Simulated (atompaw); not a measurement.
Building the PAW (atompaw) potential for titanium (Ti) (PBE, scalar-relativistic).

The input file (atompaw 4.2.0.5):

```
Ti 22
GGA-PBE scalarrelativistic loggrid 1500 logderivrange -2 5 176
4 4 3 0 0 0
4 1 0
3 2 2
0 0 0
c
c
c
v
c
c
v
v
2
3.00 2.90 2.80 2.55
y
0.4
n
y
1.55
n
y
1.35
n
custom polynom gramschmidtortho sinc
bessel
3.00
3.00
3.00
3.00
3.00
2.20
PWSCFOUT
UPFDX 0.0125d0 UPFXMIN -7.d0 UPFZMESH 22.d0
END
```

Command:

```bash
atompaw < Ti.input > Ti.log
```

Output (summary file):

```
[... start of the log left out ...]
   Valence                  :      -87.09630341435587

 PAW parameters:
       lmax =            2
         rc =    3.0211434265626753
        irc =         1100
   rc_shape =    2.8999016355656422
    rc_vloc =    2.8064204634534473
    rc_core =    2.5645930434247739
   Vloc: truncated form - Vps(r)=A.sin(qr)/r for r<rc
   Projector type: polynomial pseudization + Gram-Schmidt ortho.
   Sinc^2 compensation charge shape zeroed at   2.8999E+00

 Number of basis functions     6
 No.   n  nodes  l      Energy         Cp coeff         Occ
  1    4    3    0   -0.3283171E+00  0.1000000E+01  0.2000000E+01
  2  999    4    0    0.4000000E+00 -0.1121066E-02  0.0000000E+00
  3    4    2    1   -0.1077658E+00  0.1000000E+01  0.0000000E+00
  4  999    3    1    0.1550000E+01  0.9430493E-02  0.0000000E+00
  5    3    0    2   -0.3130219E+00  0.1000000E+01  0.2000000E+01
  6  999    1    2    0.1350000E+01  0.2227351E+01  0.0000000E+00

 Eigenvalues of overlap operator (in the basis of projectors):
    1       -2.97019226E-02
    2        3.01347381E-03
    3        9.54543238E-01
    4        6.21942253E+00
    5        1.12975196E+01
    6        2.13851273E+02

The overlap operator has at least one negative eigenvalue!
It might be not positive definite...
Program is stopping.
This probably means that your projectors are too similar
or that your PAW basis is incomplete.
Advice: try to change your input parameters (f.i. : reference energies).
```

The run stopped because the overlap operator built from these waves and projectors is not positive definite.

The run took about 4.8 s on one core of a shared server CPU.
